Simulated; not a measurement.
Reactions of `C=[CH][Ga]([OH])[SiH3]`.

Isolated molecules relaxed with PBE0-D4/def2-TZVP; ΔE leaves out vibrations. CBS: MP2 limit from def2 TZ/QZ plus the TZ coupled-cluster correction, frozen cores. This one scheme is used for every species, atoms too. For atomizations the MP2-based limit and the directly extrapolated one differ by several kJ/mol either way, and by 10 to 25 for some Ge, Se and Sn compounds, so smaller differences from it don't rank the levels. DFT in def2-TZVPP. B3LYP here is the variant with VWN-RPA as its local correlation; programs differ in this. Open shells (•) are unrestricted, without spin–orbit coupling. Spin–orbit coupling would lower the free atoms: a little for C, O, Si; clearly for Ga. Bonds to Ga are less sure, by a few kJ/mol each and by 10 to 20 or more in all where they break to atoms, as the def2 sets lack core-valence functions. Scalar relativity is left out up to krypton. Each species was taken in one conformer, which may not be the lowest.

```csv
reaction,ωB97M-V (kJ/mol),HF/CBS(def2) (kJ/mol),B3LYP-D4 (kJ/mol),ωB97X-V (kJ/mol)
`C=[CH][Ga]([OH])[SiH3]` → 2 C• + Ga• + 7 H• + O• + Si•,4171,3061,4159,4187
`C=[CH][Ga]([OH])[SiH3]` + NH₃ → `C=[CH][Ga]([NH2])[SiH3]` + H₂O,20,25,21,21
`C=[CH][Ga]([OH])[SiH3]` + H₂S → `[OH][Ga]([SiH3])[SH]` + `C=C`,-99,-107,-101,-98
`C=[CH][Ga]([OH])[SiH3]` + `[GaH3]` → `[OH][Ga]([SiH3])[GaH2]` + `C=C`,-42,-41,-50,-40
`C=[CH][Ga]([OH])[SiH3]` → `C[CH2][Ga]1[O][SiH2]1`,-45,-6,-39,-43
`C=[CH][Ga]([OH])[SiH3]` + `N[CH2][GaH2]` → `[OH][Ga]([SiH3])[GaH2]` + `C=CCN`,-36,-43,-42,-35
```

(1) Give the CCSD(T)/CBS values in the same order. (Best estimate.)

Largest T1 diagnostic: 0.015, for `C[CH2][Ga]1[O][SiH2]1`.

## Answers

(1) The program gave: 4192, 14, -97, -44, -44, -31 kJ/mol.

Wall times of runs on species here (3 to 13 atoms): PBE0-D4/def2-TZVPP single point (12 runs), 0.2 to 5.5 s each on 2 to 4 threads, plus one NVIDIA H100 GPU for one of the runs; PBE0-D4/def2-TZVP vibrational analysis (10 runs), 0.8 s to 2.2 min each on 2 to 4 threads. They ran on various AMD EPYC, Arm Neoverse and Intel Xeon processors (where recorded). Some hosts and some GPUs were shared with other jobs. The program was a development build.
